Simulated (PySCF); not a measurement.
# NMR problem set

PySCF calculation with shieldings: GIAO PBE0/pcSseg-1 and GFN2-xTB geometry; rapidly exchanging positions averaged, isolated molecule, relativity neglected, one computed conformer.

Referencing at the same level of theory: ¹H, ¹³C against TMS. Splittings of carbon signals by F and P are missing where no couplings were computed. Where no couplings were computed, multiplicities follow the n + 1 count of equivalent neighbours, and m marks all less simple cases (inequivalent or close neighbours, rings, F or P nearby). Shifts are as computed. Against solution values, carbons near 30 ppm lie about +3 ppm off and those near 130 ppm about +5 ppm. Of 1309 compounds with measured shifts, 239 miss one by over three times the rms of a fit or turn the order of signals round; such compounds aren't used in these exercises.

Q: C₆H₇FN₂Si. ¹H NMR (400 MHz, computed): δ 5.34 (m, 2H), 5.33 (s, 1H), 3.25 (s, 2H), 2.65 (m, 2H). ¹³C{¹H} NMR (computed): δ 166.5 (C), 121.5 (C), 120.4 (C), 103.0 (CH), 28.7 (CH2), 28.7 (CH2). Identify the compound.

A: `N#C/C=C(/CC#N)C[SiH2]F`. Rings plus π bonds: 5 (no ring in the answer). 6 carbon signals for 6 carbons: no two carbons are equivalent. Carbon types of the structure: 3 × C, 1 × CH, 2 × CH2, leaving 2 H on heteroatoms. δC 166.5: fully substituted alkene carbon. δC 121.5, 120.4: nitrile carbon; typical of a nitrile. δC 103.0: alkene CH; the olefinic region. δC 28.7: allylic sp3 CH2; aliphatic region, no heteroatom directly attached.

The shifts were computed for this structure.

Q: C₆H₁₁NO₂Si. ¹H NMR (500 MHz, computed): δ 7.41 (s, 1H), 4.94 (t, 2H), 3.84 (s, 3H), 3.46 (s, 3H), 1.42 (t, 2H). ¹³C{¹H} NMR (computed): δ 209.0 (C), 160.7 (CH), 54.3 (CH3), 45.8 (CH3), 32.3 (C), 13.2 (CH2). Give a structure.

A: SMILES C/N=C\C(=C=O)C[SiH2]OC. Rings plus π bonds: 3 (no ring in the answer). 6 carbon signals for 6 carbons: no two carbons are equivalent. Carbon types of the structure: 2 × C, 1 × CH, 1 × CH2, 2 × CH3, leaving 2 H on heteroatoms. δC 209.0: central carbon of a ketene. δC 160.7: C=N carbon. δH 3.46: hydrogen on a methyl carbon bonded to N; its carbon carries N, an electronegative neighbour. δH 1.42: hydrogen on an allylic sp3 CH2 bonded to Si; allylic position.

The shifts were computed for this structure.

Time and hardware: of two timed runs behind this (PBE0/pcSseg-1 NMR shielding; inputs of 17 to 21 atoms), the shorter needed 75 s of wall time and the longer 2 min, on one thread of Arm Neoverse N1. The hosts were shared, so the times are rough.
